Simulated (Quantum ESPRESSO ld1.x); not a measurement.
Task: Successive ionisation energies (eV) of one element, from differences of total energies of ions in their ground configurations, starting at charge 52: 3138.2, 3221.4, 3289.5, 3356.8, 3718.8, 3795.0, 6226.8, 6381.8, 6537.8, 6694.5. Calculated with ld1.x of Quantum ESPRESSO 7.5: scalar-relativistic Kohn-Sham, LDA (Slater exchange, Perdew-Wang correlation), spin-polarised, spherical densities, point nucleus; open shells are filled with parallel spins first. Which element is it?

Result: Radon (Z = 86). The first species listed is Rn52+ in [Ar] 3d10 4s2 4p4, the last Rn61+ in [Ar] 3d7.

Timing: 11 timed runs behind this took 0.63 to 0.83 s of wall time each (median 0.77 s), on one thread (processor not recorded).
